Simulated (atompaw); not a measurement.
**PBEsol PAW (atompaw) dataset for technetium (Tc), scalar-relativistic all-electron reference.**

| Item | Value |
| --- | --- |
| Element | technetium |
| Generator | atompaw 4.2.0.5 |
| Type | PAW |
| Functional | PBEsol |
| Relativity | scalar-relativistic |
| Frozen core | [Kr] |
| Valence charge | 7 |
| Reference configuration | 4d5 5s1.5 5p0 (charge +0.5) |
| Partial waves | 5s (bound): rc 3.00 bohr; 5s channel at 4.25 Ry: rc 3.00 bohr; 5p (bound, empty): rc 3.00 bohr; 5p channel at 0.05 Ry: rc 3.00 bohr; 4d (bound): rc 3.00 bohr; 4d channel at 0.2 Ry: rc 3.00 bohr |
| Local potential | bessel scheme, radius 2.25 bohr |
| Core correction | smooth core density matched at 2.50 bohr |
| Augmentation charge | besselshape compensation charge, radius 2.85 bohr; PAW radius 3.00 bohr; waves and projectors: custom rrkj gramschmidtortho |

All-electron outer shells of the reference configuration (PBEsol, scalar-relativistic, ld1.x):

```tsv
shell	level (eV)	outermost node (bohr)	outermost maximum (bohr)
4p	-48.95	0.51	1.03
4d	-10.26	0.50	1.27
5s	-8.17	1.28	2.69
5p	-4.00	1.45	3.41
```

Q: Estimate the cutoffs (Ry, on a coarse ladder) from which the occupation-weighted sum of valence levels, in a spherical-Bessel basis at the reference potential, stays within 10 and 1 mRy of its value at 400 Ry.

A: 10 Ry and 15 Ry.

Q: What does a ghost test show?

A: No extra level below or beside the all-electron valence levels (s, p, d, f tested).

Q: Is the overlap operator S = 1 + Σ q|β⟩⟨β| positive definite (Bessel basis up to 400 Ry)?

A: Yes: its lowest eigenvalue is 0.05 (s channel).

Q: Which valence shell sets the plane-wave cutoff?

A: 4d: its level needs 12 Ry to come within 1 mRy, against 6 Ry for 5s.

Time and hardware: the atompaw run behind this took 8 s of wall time on one thread (processor not recorded).
